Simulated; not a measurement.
Sb III, configuration [Kr] 4d10 5s2 5d1 (not the ground configuration).

Method: Dirac Kohn-Sham, LDA (Slater exchange, Perdew-Wang correlation), spin-unpolarised, spherical densities, finite nucleus; open shells are shared between the two j in proportion to 2j + 1; Fermi nuclear charge, rms radius 4.6802 fm; computed with a radial shooting solver on a logarithmic mesh with Libxc functionals.

Energy parts (eV):
total: -176234.843
kinetic: 185911.445
electron-nucleus: -427050.261
Hartree: 69377.190
exchange-correlation: -4473.217

Orbitals (lengths in bohr, moments of r in powers of bohr; <r^-3> diverges for s and p1/2; r(max) is where P^2 peaks):
orbital  occ.  eigenvalue (eV)   r(max)  <r^-3>     <r^2>   <1/r>  small-component weight
1s1/2       2        -30270.06  0.01836       -  0.001096   54.27                3.51e-02
2s1/2       2        -4624.173   0.1039       -   0.01770   12.61                7.45e-03
2p1/2       2        -4330.048  0.07984       -   0.01312   12.60                7.48e-03
2p3/2       4        -4078.579  0.08446    4592   0.01442   11.70                7.13e-03
3s1/2       2        -923.4936   0.3005       -    0.1252   4.469                2.17e-03
3p1/2       2        -803.0182   0.2867       -    0.1199   4.382                2.12e-03
3p3/2       4        -756.6290   0.2971   864.0    0.1284   4.159                2.02e-03
3d3/2       4        -542.9714   0.2423   136.7    0.1094   4.011                1.91e-03
3d5/2       6        -533.3193   0.2453   127.2    0.1118   3.954                1.88e-03
4s1/2       2        -169.8969   0.7225       -    0.7073   1.775                6.03e-04
4p1/2       2        -129.0636   0.7451       -    0.7902   1.661                5.42e-04
4p3/2       4        -120.3773   0.7699   161.7    0.8472   1.588                5.11e-04
4d3/2       4         -55.6451   0.8408   18.36     1.215   1.313                3.68e-04
4d5/2       6         -54.3799   0.8502   16.89     1.246   1.295                3.60e-04
5s1/2       2         -31.9226    1.821       -     4.736  0.6345                1.05e-04
5d3/2     0.4         -11.0014    3.140   1.266     14.99  0.3480                3.58e-05
5d5/2     0.6         -10.9144    3.170   1.182     15.23  0.3452                3.54e-05

The highest occupied level is 5d5/2 at -10.914 eV. Summed over all electrons, <r^2> = 45.56 bohr^2, which gives a Langevin (diamagnetic) susceptibility term of -36.1 x 10^-6 cm^3/mol. The electron density at the nucleus is 2.081e+05 e/bohr^3. The density falls to 0.001 e/bohr^3 at r = 4.39 bohr.

Timing: the calculation behind this took 0.13 s of wall time on one thread (processor not recorded).
